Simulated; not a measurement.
`B[SiH2]N` + `CNC` → `BN(C)C` + `N[SiH3]`  (cleavage of the B–Si bond)

Isolated molecules relaxed with PBE0-D4/def2-TZVP; ΔE leaves out vibrations. CCSD(T)/CBS is the MP2 limit (def2-TZVPP, def2-QZVPP) plus CCSD(T) − MP2 in def2-TZVPP, frozen cores. This one scheme is used for every species. Functionals use def2-TZVPP. Each species was taken in one conformer, which may not be the lowest.

```json
{"level": "B2PLYP", "ΔE (eV)": "-1.99"}
{"level": "r2SCAN", "ΔE (eV)": "-1.94"}
{"level": "r2SCAN0", "ΔE (eV)": "-1.94"}
{"level": "HF/def2-QZVPP", "ΔE (eV)": "-1.85"}
```

(1) What does CCSD(T)/CBS give? (Estimate.)

Largest T1 diagnostic among the species: 0.012.

Results:

(1) Computed: -1.95 eV. The listed levels differ from it by -0.04, 0.01, 0.01, 0.10 eV.

Leaving LDA and LC-ωPBE aside and taking each functional with its dispersion term where it has one, the values, not all of them listed here, spread over 0.13 eV, from CAM-B3LYP-D4 to B97M-V. LDA lies −0.19 eV from PBE without D4. In def2-TZVPP, CCSD(T) changes the Hartree–Fock value by −0.13 eV (the triples alone add −0.04 eV) and MP2 changes it by −0.22 eV.

CCSD(T)/CBS has its own doubt, a few kJ/mol and more with outer-core shells, so smaller differences from it don't rank the levels.

Wall times of runs on species here (7 to 12 atoms): LC-wPBE/def2-TZVPP single point (2 runs), 0.7 to 2.3 s each; PBE0-D4/def2-TZVP vibrational analysis (4 runs), 15 s to 5 min each. They ran on 2 to 4 threads of Arm Neoverse V1 or Arm Neoverse V2 (where recorded). Some hosts were shared, and the program was a development build.
